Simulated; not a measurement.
Sn IV, 47 electrons, occupied as [Ar] 3d10 4s2 4p4 4d10 5s1 4f2 (not the ground configuration).

Calculated with a radial shooting solver on a logarithmic mesh with Libxc functionals: scalar-relativistic Kohn-Sham, SCAN, spin-polarised, spherical densities, finite nucleus; open shells are filled with parallel spins first (spin-orbit coupling, left out, can overturn this in heavy ions); meta-GGA in the generalised Kohn-Sham scheme; Fermi nuclear charge, rms radius 4.6519 fm.

Energy parts (eV):
part                       energy
total                 -167832.381
kinetic                175236.303
electron-nucleus      -403569.107
Hartree                 64952.640
exchange-correlation    -4452.216

Orbitals (lengths in bohr, moments of r in powers of bohr; r(max) is where P^2 peaks):
[
 {"orbital": "1s up", "occ.": "1", "eigenvalue (eV)": "-29125.39", "r(max)": "0.01878", "<r^4>": "3.411e-06", "<r^2>": "0.001143"},
 {"orbital": "1s down", "occ.": "1", "eigenvalue (eV)": "-29124.61", "r(max)": "0.01878", "<r^4>": "3.411e-06", "<r^2>": "0.001143"},
 {"orbital": "2s up", "occ.": "1", "eigenvalue (eV)": "-4459.896", "r(max)": "0.1060", "<r^4>": "0.0005919", "<r^2>": "0.01855"},
 {"orbital": "2s down", "occ.": "1", "eigenvalue (eV)": "-4459.493", "r(max)": "0.1060", "<r^4>": "0.0005917", "<r^2>": "0.01855"},
 {"orbital": "2p up", "occ.": "3", "eigenvalue (eV)": "-4006.124", "r(max)": "0.08496", "<r^4>": "0.0004267", "<r^2>": "0.01466"},
 {"orbital": "2p down", "occ.": "3", "eigenvalue (eV)": "-4005.412", "r(max)": "0.08497", "<r^4>": "0.0004266", "<r^2>": "0.01466"},
 {"orbital": "3s up", "occ.": "1", "eigenvalue (eV)": "-910.4173", "r(max)": "0.3068", "<r^4>": "0.02615", "<r^2>": "0.1309"},
 {"orbital": "3s down", "occ.": "1", "eigenvalue (eV)": "-909.8175", "r(max)": "0.3070", "<r^4>": "0.02609", "<r^2>": "0.1308"},
 {"orbital": "3p up", "occ.": "3", "eigenvalue (eV)": "-760.7635", "r(max)": "0.3004", "<r^4>": "0.02777", "<r^2>": "0.1317"},
 {"orbital": "3p down", "occ.": "3", "eigenvalue (eV)": "-759.9698", "r(max)": "0.3006", "<r^4>": "0.02767", "<r^2>": "0.1317"},
 {"orbital": "3d up", "occ.": "5", "eigenvalue (eV)": "-531.2590", "r(max)": "0.2513", "<r^4>": "0.02538", "<r^2>": "0.1172"},
 {"orbital": "3d down", "occ.": "5", "eigenvalue (eV)": "-530.3320", "r(max)": "0.2514", "<r^4>": "0.02522", "<r^2>": "0.1170"},
 {"orbital": "4s up", "occ.": "1", "eigenvalue (eV)": "-187.8703", "r(max)": "0.7422", "<r^4>": "0.7977", "<r^2>": "0.7368"},
 {"orbital": "4s down", "occ.": "1", "eigenvalue (eV)": "-182.8676", "r(max)": "0.7416", "<r^4>": "0.8061", "<r^2>": "0.7402"},
 {"orbital": "4p up", "occ.": "3", "eigenvalue (eV)": "-141.5141", "r(max)": "0.7813", "<r^4>": "1.109", "<r^2>": "0.8542"},
 {"orbital": "4p down", "occ.": "1", "eigenvalue (eV)": "-136.9354", "r(max)": "0.7835", "<r^4>": "1.123", "<r^2>": "0.8599"},
 {"orbital": "4d up", "occ.": "5", "eigenvalue (eV)": "-73.1840", "r(max)": "0.8610", "<r^4>": "2.479", "<r^2>": "1.210"},
 {"orbital": "4d down", "occ.": "5", "eigenvalue (eV)": "-69.4096", "r(max)": "0.8639", "<r^4>": "2.488", "<r^2>": "1.216"},
 {"orbital": "4f up", "occ.": "2", "eigenvalue (eV)": "-14.5581", "r(max)": "2.057", "<r^4>": "141.8", "<r^2>": "8.469"},
 {"orbital": "5s up", "occ.": "1", "eigenvalue (eV)": "-44.2696", "r(max)": "1.786", "<r^4>": "27.00", "<r^2>": "4.328"}
]

The highest occupied level is 4f up at -14.558 eV. The spin density at the nucleus is 67.97 e/bohr^3 (1s -1.41, 2s 0.93, 3s 3.46, 4s 1.31, 5s 63.68). Summed over all electrons, <r^2> = 40.64 bohr^2, which gives a Langevin (diamagnetic) susceptibility term of -32.2 x 10^-6 cm^3/mol. Spin moment in Bohr magnetons: 5. The electron density at the nucleus is 1.965e+05 e/bohr^3 (large components only).

Empty levels of this run are not shown, since the potential may be unsettled where no density lies.

Cost: the run behind this took 0.22 s of wall time on one thread (processor not recorded).
